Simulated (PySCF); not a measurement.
# AlGeH3O3F2

AlGeH3O3F2 is a molecule drawn to mimic a surface site (built as: Ge site whose three back bonds go to F, F, OAl(OH)2; end group H), neutral, singlet. The structure, one conformer, was relaxed in the gas phase by PBE0-D3(BJ)/def2-SVP. No frequency run checks that it is a minimum.

SMILES: [OH][Al]([OH])[O][GeH]([F])[F]

Coordinates in Å:
```
Ge1    -1.090    0.282    1.751
F2     -1.992    1.749    1.789
F3     -2.279   -0.966    1.794
O4     -0.299    0.198    0.231
Al5     0.776   -0.157   -1.031
O6      0.289   -0.133   -2.649
O7      2.373   -0.532   -0.625
H8     -0.191    0.193    2.974
H9     -0.593    0.075   -2.959
H10     3.047   -0.735   -1.275
```

Shieldings: GIAO PBE0/pcSseg-1. Shifts are against computed references at the same level: H TMS (σ 31.27 ppm). Core levels by delta-SCF with SCAN, pcX-2 on the ionised atom and pcseg-1 elsewhere, spin-free X2C (2p3/2 is the spin-free 2p value less a third of a first-order spin-orbit splitting); from the vacuum level, for chosen atoms.

Question: Give the shieldings and core levels atom by atom.

Answer: 
```csv
atoms,bonded to,σ (ppm),δ (ppm),core level (eV)
Ge1,2 F + 1 O + 1 H,1399.0,-,-
F2,1 Ge,321.7,-,1s 691.97
F3,1 Ge,320.1,-,1s 691.97
O4,1 Al + 1 Ge,278.9,-,1s 538.12
Al5,3 O,483.4,-,2p3/2 81.45
O6,1 Al + 1 H,328.3,-,1s 538.52
O7,1 Al + 1 H,333.0,-,-
H8,1 Ge,25.45,5.82,-
H9,1 O,29.84,1.43,-
H10,1 O,29.97,1.30,-
```

Values are those of this one static structure; atoms that internal rotation interchanges would show their mean in an NMR spectrum.

Question: Which of O4, O6 holds its core electrons tightest, and by how much against the loosest?

Answer: O6 (bonded to 1 Al + 1 H), by 0.40 eV over O4 (bonded to 1 Al + 1 Ge).

Question: By CAM-B3LYP/def2-SVPD (TDDFT singlets, Tamm-Dancoff triplets), where does absorption start?

Answer: The first singlet with intensity lies at 7.46 eV (f 0.035); what lies below it is dark. The lowest singlet lies at 7.07 eV (f 0.000), the strongest of the first 6 at 8.33 eV (f 0.158), the lowest triplet at 6.75 eV.

Shieldings and excitations lack spin-orbit coupling, which matters at and next to atoms heavier than Zn.

The 3 runs behind this took 4.6 min in all, one thread each of AMD EPYC 7R43 64-Core on a shared host, launched as `OMP_NUM_THREADS=1 python cluster_run.py task.json out`.
